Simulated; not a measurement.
`BNC[TeH]` + `OC=S` → `OC(=S)[TeH]` + `BNC`  (formal exchange of groups at a Te–C bond)

Program: an electronic-structure code. Geometries: PBE0-D4/def2-TZVP. ΔE: electronic, gas phase. CCSD(T)/CBS is the MP2 limit (def2-TZVPP, def2-QZVPP) plus CCSD(T) − MP2 in def2-TZVPP, frozen cores. This one scheme is used for every species. DFT in def2-TZVPP. Elements past krypton have def2 core potentials. For Te outer-core shells are correlated without core-valence functions, which leaves a few kJ/mol of doubt a bond. Each species was taken in one conformer, which may not be the lowest.

```json
{"species": "`BNC[TeH]`", "ωB97X-V energy (Eh)": "-389.35101"}
{"species": "`OC=S`", "ωB97X-V energy (Eh)": "-512.66284"}
{"species": "`OC(=S)[TeH]`", "ωB97X-V energy (Eh)": "-780.66270"}
{"species": "`BNC`", "ωB97X-V energy (Eh)": "-121.35209"}
```

Work out ΔE.

ΔE = (-780.66270) + (-121.35209) − (-389.35101) − (-512.66284) = -0.00094 Eh = -2.5 kJ/mol. CCSD(T)/CBS gives -4.5 kJ/mol.

Largest T1 diagnostic among the species: 0.018.

In def2-TZVPP, CCSD(T) changes the Hartree–Fock value by −9.2 kJ/mol (the triples alone add −3.1 kJ/mol) and MP2 changes it by −14.6 kJ/mol. From PBE to PBE0 (25 % exact exchange), in def2-TZVPP and without D4, ΔE moves by +4.8 kJ/mol.

Wall-clock times of runs on species here (5 to 10 atoms): PBE0-D4/def2-TZVPP single point (4 runs), 0.85 to 3.6 s each; CCSD(T)/def2-TZVPP single point (4 runs), 5 s to 2.5 min each. They ran on 2 to 4 threads of various Arm Neoverse and Intel Xeon processors. The hosts were shared with other jobs. The program was a development build.
